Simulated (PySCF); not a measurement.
Electrostatic solvation of a mixed set.

Level: B3LYP/def2-SVPD in PySCF, non-relativistic, each on one gas-phase PBE0-D3(BJ)/def2-SVP geometry that isn't relaxed in the solvent. The solvent is an IEF-PCM continuum (van der Waals radii × 1.2). The model holds no explicit solvent molecules, cavitation or dispersion.

Problem. Order them by E(solvent) − E(gas) in benzene (ε = 2.271), most negative first (kcal/mol).
A. `[CH3:1][C@@H:2]1[CH2:3]/[C:4]1=[CH:5]/[B:6]([OH:7])[OH:8]` with C5–B6–O7–H 180°, C5–B6–O8–H 0°
B. `[CH2:1]=[CH:2][CH2:3][C@@H:4]1[CH2:5][O:6][BH:7][O:8]1` with C1–C2–C3–C4 -113°, C2–C3–C4–C5 -67°
C. `[CH2:1]=[C:2]=[CH:3][B:4]([O:5][CH3:6])[O:7][CH3:8]` with C2–C3–B4–O5 -179°, C3–B4–O5–C6 0°, C3–B4–O7–C8 -179°
D. `[CH2:1]=[CH:2][CH2:3]/[CH:4]=[CH:5]/[B:6]([OH:7])[OH:8]` with C1–C2–C3–C4 -120°, C2–C3–C4–C5 123°, C5–B6–O7–H 0°, C5–B6–O8–H 178°

Solution. D (-3.3), A (-2.9), B (-2.1), C (-1.9).

```tsv
SMILES	charge	ΔE (kcal/mol)	polarisation term (kcal/mol)	HOMO shift (eV)	dipole gas (D)	dipole solvent (D)	atoms	lowest singlet, gas (eV)	lowest singlet, solvent (eV)
C=CC/C=C/B(O)O	0	-3.3	-3.5	+0.04	1.13	1.29	17	5.62	5.59
C[C@@H]1C/C1=C/B(O)O	0	-2.9	-3.0	+0.01	0.83	0.97	17	5.47	5.45
C=CC[C@@H]1COBO1	0	-2.1	-2.2	+0.12	2.24	2.50	17	6.70	6.70
C=C=CB(OC)OC	0	-1.9	-2.0	-0.04	1.17	1.33	17	4.99	5.02
```

The polarisation term is half the interaction of the solute with the induced surface charges. Singlets are vertical TDDFT energies (frozen core, non-equilibrium response), the lowest in each medium.

Cost: 8 timed runs behind this (TDDFT B3LYP/def2-SVPD; inputs of 17 atoms) needed 47 s to 9 min of wall time each (median 2.1 min), on one thread of Arm Neoverse N1 or Arm Neoverse V2. The hosts were shared with other jobs, which can slow a run.
